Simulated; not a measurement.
Reaction (ligand exchange at the Si–N bond): `B[SiH](C)N=C` + HCl → `B[SiH](C)Cl` + `C=N`

Computed with an electronic-structure code on PBE0-D4/def2-TZVP structures; ΔE is electronic, products minus reactants. CCSD(T)/CBS adds triple-zeta CCSD(T) − MP2 to the extrapolated MP2 energy (def2 sets, frozen cores). This one scheme is used for every species. Functionals use def2-TZVPP. One conformer a species, not always the lowest.

`B[SiH](C)N=C`:

Cartesian coordinates in Å:
```
B 1.197 -1.341 1.186
Si 0.231 -0.203 -0.158
C 1.141 1.392 -0.524
N -1.369 0.223 0.410
C -2.441 -0.155 -0.125
H 0.678 -1.792 2.163
H 2.349 -1.617 1.001
H 0.137 -1.021 -1.420
H 2.151 1.184 -0.884
H 0.613 1.965 -1.290
H 1.214 2.011 0.372
H -3.409 0.147 0.293
H -2.492 -0.794 -1.023
```

HCl:

Z-matrix (Å, degrees):
```
Cl
H 1 1.279
```

`B[SiH](C)Cl`:

Z-matrix (Å, degrees):
```
Si
C 1 1.861
Cl 1 2.089 2 109.2
B 1 2.000 2 118.1 3 106.8
H 1 1.487 2 109.9 3 -116.7
H 2 1.094 1 110.0 3 -179.4
H 2 1.092 1 110.8 3 -59.7
H 2 1.092 1 110.9 3 61.1
H 4 1.195 1 121.3 2 158.2
H 4 1.196 1 120.1 2 -29.1
```

`C=N`:

Cartesian coordinates in Å:
```
C 0.263 -0.255 0.135
N -0.164 0.915 -0.063
H -0.254 -1.171 -0.172
H 1.217 -0.387 0.649
H -1.061 0.899 -0.550
```

Q: Is it downhill or uphill in electronic energy at CCSD(T)/CBS, and by how much? (Estimate.)

A: Computed: Downhill: ΔE = -15.2 kcal/mol.

Q: What do these levels give: PBE-D4, ωB97M-V, PBE, MP2/def2-TZVPP, HF/CBS(def2), CCSD/CBS(def2)? (Best estimate.)

A: the program gave: PBE-D4 -15.4, ωB97M-V -15.5, PBE -15.8, MP2/def2-TZVPP -14.8, HF/CBS(def2) -15.6, CCSD/CBS(def2) -15.3 kcal/mol.

Largest T1 diagnostic among the species: 0.012.

In def2-TZVPP, CCSD(T) changes the Hartree–Fock value by +1.2 kcal/mol (the triples alone add +0.1 kcal/mol) and MP2 changes it by +1.0 kcal/mol.

Wall times of runs on species here (2 to 13 atoms): PBE0-D4/def2-TZVPP single point (4 runs), 0.2 to 4.1 s each on 2 to 4 threads; B97M-V/def2-TZVPP single point (3 runs), 0.7 to 12 s each on 2 threads; PBE0-D4/def2-TZVP vibrational analysis (3 runs), 1.5 s to 2.7 min each on 2 threads; CCSD(T)/def2-TZVPP single point (4 runs), 0.25 s to 2.4 min each on 2 to 4 threads. The processor was Arm Neoverse V2 (where recorded). Some hosts were shared, so the times are rough. The program was a development build.
